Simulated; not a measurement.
Consider the stannylene formation by 1,1-elimination: `C[O][SnH]([NH2])[F]` → `[NH2][Sn][F]` + CH₃OH.

Isolated molecules relaxed with PBE0-D4/def2-TZVP; ΔE leaves out vibrations. CCSD(T)/CBS adds triple-zeta CCSD(T) − MP2 to the extrapolated MP2 energy (def2 sets, frozen cores). This one scheme is used for every species. Functionals use def2-TZVPP. Elements past krypton have def2 core potentials. For Sn outer-core shells are correlated without core-valence functions, which leaves a few kJ/mol of doubt a bond. Each species was taken in one conformer, which may not be the lowest.

```csv
level,ΔE (kcal/mol)
r2SCAN-D4,-5.1
CCSD/def2-SVP,-3.6
HF/CBS(def2),-6.0
CCSD/CBS(def2),-4.8
```

What does CCSD(T)/CBS give? (Estimate.)

Computed: -3.9 kcal/mol. The listed levels differ from it by -1.2, 0.3, -2.1, -0.9 kcal/mol.

Largest T1 diagnostic among the species: 0.017.

Leaving LDA and LC-ωPBE aside and taking each functional with its dispersion term where it has one, the values, not all of them listed here, spread over 10.4 kcal/mol, from BLYP-D4 to B97M-V. LDA lies +6.8 kcal/mol from PBE without D4. The D4 term adds +3.2 kcal/mol with B3LYP and +1.8 kcal/mol with PBE0; it sums over pairs of atoms, weighted by their polarisabilities, and B3LYP, whose exchange is more repulsive, gets the larger term. From PBE to PBE0 (25 % exact exchange), in def2-TZVPP and without D4, ΔE moves by +3.2 kcal/mol.

B3LYP here is the variant with VWN-RPA as its local correlation; programs differ in this.

CCSD(T)/CBS has its own doubt, a few kJ/mol and more with outer-core shells, so smaller differences from it don't rank the levels.

Wall times of runs on species here (5 to 11 atoms): CCSD(T)/def2-SVP single point (3 runs), 0.55 to 5.5 s each on 2 to 4 threads; LC-wPBE/def2-TZVPP single point, 1.5 s on 4 threads; B97M-V/def2-TZVPP single point (3 runs), 4.2 to 4.6 s each on 2 to 4 threads; PBE0-D4/def2-TZVP vibrational analysis (3 runs), 23 to 95 s each on 2 to 4 threads. The processor was Intel Xeon 6975P-C (where recorded). Some hosts were shared, and the program was a development build.
